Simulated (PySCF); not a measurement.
F₃La, charge -1, doublet, geometry from GFN2-xTB (such geometries of metal compounds can be far from the true shape) (the multiplicity is a formal guess) (core potentials on La); HF/def2-SVP, IEF-PCM(acetonitrile) in PySCF.

Input for PySCF:
```python
from pyscf import gto, scf, solvent

mol = gto.Mole()
mol.atom = '''
    La   -0.000000   -0.000000    0.000000
    F    -1.709187   -1.079119    0.058159
    F    -0.007186    1.863797   -0.784482
    F     1.716373   -0.784678    0.726323
'''
mol.basis = 'def2-svp'
mol.ecp = {'La': 'def2-svp'}
mol.charge = -1
mol.spin = 1
mol.verbose = 4
mol.build()

mf = scf.UHF(mol)
mf = mf.PCM()
mf.with_solvent.method = 'IEF-PCM'
mf.with_solvent.eps = 35.688
mf.kernel()
```

Output, abridged:

```
PySCF version 2.14.0

[INPUT] verbose = 4
[INPUT] num. atoms = 4
[INPUT] num. electrons = 39
[INPUT] charge = -1
[INPUT] spin (= nelec alpha-beta = 2S) = 1
[INPUT] symmetry False subgroup None
[INPUT] Mole.unit = angstrom
[INPUT] Symbol           X                Y                Z      unit          X                Y                Z       unit  Magmom
[INPUT]  1 La     0.000000000000   0.000000000000   0.000000000000 AA    0.000000000000   0.000000000000   0.000000000000 Bohr   0.0
[INPUT]  2 F     -1.709187000000  -1.079119000000   0.058159000000 AA   -3.229895325667  -2.039239365815   0.109904581679 Bohr   0.0
[INPUT]  3 F     -0.007186000000   1.863797000000  -0.784482000000 AA   -0.013579571931   3.522065881786  -1.482456129651 Bohr   0.0
[INPUT]  4 F      1.716373000000  -0.784678000000   0.726323000000 AA    3.243474897598  -1.482826515971   1.372551547972 Bohr   0.0

nuclear repulsion = 114.434637893911
number of shells = 30
number of NR pGTOs = 129
number of NR cGTOs = 74
basis = def2-svp
ecp = {'La': 'def2-svp'}

******** <class 'pyscf.solvent._attach_solvent.PCMUHF'> ********
method = PCMUHF
initial guess = minao
damping factor = 0
level_shift factor = 0
DIIS = <class 'pyscf.scf.diis.CDIIS'>
diis_start_cycle = 1
diis_space = 8
diis_damp = 0
SCF conv_tol = 1e-09
SCF conv_tol_grad = None
SCF max_cycles = 50
direct_scf = True
direct_scf_tol = 1e-13
number electrons alpha = 20  beta = 19
******** <class 'pyscf.solvent.pcm.PCM'> (In testing) ********

WARN: PCM is an experimental feature. It is still in testing.
Features and APIs may be changed in the future.

lebedev_order = 29 (302 grids per sphere)
eps = 35.688
frozen = False
Set gradient conv threshold to 3.16228e-05
PCM E_diel = -0.0963814159359362
Solvent Energy = -0.0963814159359362
init E= -325.64028946938

PCM E_diel = -0.0914300541329984
Solvent Energy = -0.0914300541329984
cycle= 1 E= -329.335716916655  delta_E= -3.7  |g|= 0.731  |ddm|= 7.41
PCM E_diel = -0.0811050322209622
Solvent Energy = -0.0811050322209622
cycle= 2 E= -329.450514102682  delta_E= -0.115  |g|= 0.453  |ddm|= 1.02
PCM E_diel = -0.0834930565671944
Solvent Energy = -0.0834930565671944
cycle= 3 E= -329.514038327735  delta_E= -0.0635  |g|= 0.0333  |ddm|= 0.308
PCM E_diel = -0.0820144781158641
Solvent Energy = -0.0820144781158641
cycle= 4 E= -329.515483123704  delta_E= -0.00144  |g|= 0.00916  |ddm|= 0.156
PCM E_diel = -0.0814391564586728
Solvent Energy = -0.0814391564586728
cycle= 5 E= -329.515833887666  delta_E= -0.000351  |g|= 0.00355  |ddm|= 0.0808
PCM E_diel = -0.0811852192037948
Solvent Energy = -0.0811852192037948
cycle= 6 E= -329.515916544325  delta_E= -8.27e-05  |g|= 0.00133  |ddm|= 0.0354
PCM E_diel = -0.081207799417884
Solvent Energy = -0.081207799417884
cycle= 7 E= -329.515932130575  delta_E= -1.56e-05  |g|= 0.000751  |ddm|= 0.0233
PCM E_diel = -0.0812953913525611
Solvent Energy = -0.0812953913525611
cycle= 8 E= -329.515938701164  delta_E= -6.57e-06  |g|= 0.000194  |ddm|= 0.0306
PCM E_diel = -0.0813222789838734
Solvent Energy = -0.0813222789838734
cycle= 9 E= -329.515938991463  delta_E= -2.9e-07  |g|= 2.85e-05  |ddm|= 0.00754
PCM E_diel = -0.081324398453586
Solvent Energy = -0.081324398453586
cycle= 10 E= -329.515938993501  delta_E= -2.04e-09  |g|= 1.28e-05  |ddm|= 0.000447
PCM E_diel = -0.0813244790724696
Solvent Energy = -0.0813244790724696
cycle= 11 E= -329.515938993758  delta_E= -2.57e-10  |g|= 6.95e-06  |ddm|= 3.85e-05
PCM E_diel = -0.0813245209380798
Solvent Energy = -0.0813245209380798
Extra cycle  E= -329.515938994006  delta_E= -2.48e-10  |g|= 5.91e-06  |ddm|= 3.85e-05
converged SCF energy = -329.515938994006  <S^2> = 0.75126259  2S+1 = 2.0012622
```
